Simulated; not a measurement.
Au(CO)I (AuCIO). Charge 0, multiplicity 1. Geometry PBE0-D4/def2-SVP; atoms count from 1.

```xyz
4

Au    0.585    0.039    0.160
C    -1.269   -0.086   -0.346
O    -2.358   -0.159   -0.644
I     3.042    0.205    0.830
```

In the def2 sets Au, I take a core potential; there is no spin–orbit coupling.

Q: Estimate the Mulliken populations from the PBE0/def2-TZVP orbitals of the program.

A: 
```tsv
atom	charge (e)	d electrons
Au1	0.28	9.45
C2	0.05	–
O3	-0.01	–
I4	-0.33	–
```
Mulliken values depend strongly on the basis.

Q: And the Mayer bond orders between heavy atoms (over 0.3)?

A: Au1–C2 1.03 (1.93 Å); Au1–I4 0.98 (2.55 Å); C2–O3 2.41 (1.13 Å).
